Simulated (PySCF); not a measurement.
Identify the compound

The spectra below were simulated for a compound C₆H₁₀O.

¹H NMR (400 MHz, computed): δ 5.81 (m, 1H), 5.61 (m, 1H), 5.41 (m, 1H), 3.13 (m, 1H), 2.22 (s, 3H), 1.20 (d, 3H).

¹³C{¹H} NMR (computed): δ 212.1, 150.2, 124.1, 58.2, 29.6, 17.2.

[PySCF: σ from GIAO-PBE0/pcSseg-1; GFN2-xTB geometry; gas phase; one computed conformer; no relativistic terms; one averaged value for each set of equivalent atoms]

Scale: TMS for ¹H (31.72 ppm) and ¹³C (186.93 ppm) (reference shieldings calculated alike).

**Question.** What is the structure?

**Answer.** 
Rings plus π bonds: 2 (no ring in the answer). 6 carbon signals for 6 carbons: no two carbons are equivalent. Carbon types of the structure: 1 × C, 2 × CH, 1 × CH2, 2 × CH3, which accounts for all hydrogens. δC 212.1: ketone carbonyl carbon; the double bond to the heteroatom, with no lone-pair donor beside it, deshields it most. δC 150.2: alkene CH; an sp2 carbon of a C=C bond. δC 124.1: terminal =CH2 carbon; as expected for a trigonal carbon in a double bond. δC 58.2: sp3 CH α to a carbonyl; α to the electron-withdrawing carbonyl group. δC 29.6: methyl carbon α to a carbonyl; the adjacent C=O deshields it moderately. δH 3.13: hydrogen on an sp3 CH α to a carbonyl; α to C=O. δH 2.22: hydrogen on a methyl carbon α to a carbonyl; α to C=O.

These data were computed for `C=C[C@@H](C)C(C)=O`.

This is the structure that produced the data. Such data don't tell enantiomers apart.

Shifts are as computed. Against solution values, carbons near 30 ppm lie about +3 ppm off and those near 130 ppm about +5 ppm (rms about the fit 2.1 ppm; single classes can miss by 10 ppm). Of 1328 compounds with measured shifts, 309 miss one by over three times the rms of a fit or turn the order of signals round; such compounds aren't used in these exercises. Signals without a measured value on file couldn't be tested in this way; 1H shifts scatter by 0.2 ppm about their fit, and single ones miss by 0.5 ppm. Multiplicities follow the n + 1 count of equivalent neighbours, as no J values were calculated; m marks all less simple cases, F and P coupling included.

Cost: the PBE0/pcSseg-1 NMR shielding run behind this (17 atoms in its input) took 18 s of wall time on one thread of Arm Neoverse V2, with a peak memory of 0.77 GiB. The host was shared with other jobs, which can slow a run.
